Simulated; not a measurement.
Two isomers of C4H9Al: A = `CC/C=[CH]/[AlH2]`, B = `[CH3][AlH][CH]1CC1`.

Computed with an electronic-structure code on PBE0-D4/def2-TZVP structures; ΔE is electronic, products minus reactants. CBS: MP2 limit from def2 TZ/QZ plus the TZ coupled-cluster correction, frozen cores. DFT in def2-TZVPP. Each species was taken in one conformer, which may not be the lowest.

Problem. Which is lower in electronic energy at CCSD(T)/CBS, and by how much? (Estimate.)

Solution. Computed: B, by 1.1 kcal/mol.

Problem. Give E(B) − E(A) in kcal/mol with ωB97M-V, HF/def2-TZVPP, PBE0-D4, PBE-D4, CCSD(T)/def2-TZVPP, MP2/def2-TZVPP, CCSD/def2-TZVPP. (An estimate is asked.)

Solution. The calculation gave: ωB97M-V -3.0, HF/def2-TZVPP 4.8, PBE0-D4 -4.7, PBE-D4 -3.7, CCSD(T)/def2-TZVPP -0.7, MP2/def2-TZVPP -3.8, CCSD/def2-TZVPP -0.7. The order is the other way round with HF/def2-TZVPP.

Largest T1 diagnostic: 0.010.

In def2-TZVPP, CCSD(T) changes the Hartree–Fock value by −5.6 kcal/mol (the triples alone add −0.0 kcal/mol) and MP2 changes it by −8.6 kcal/mol. From PBE to PBE0 (25 % exact exchange), in def2-TZVPP and without D4, E(B) − E(A) moves by −1.0 kcal/mol.

Wall-clock times of runs on species here (14 atoms): PBE-D4/def2-TZVPP single point (2 runs), 3.2 to 3.4 s each; CCSD(T)/def2-TZVPP single point (2 runs), 3.8 to 4.1 min each. They ran on 4 threads of Arm Neoverse V1. The hosts were shared, so the times are rough. The program was a development build.
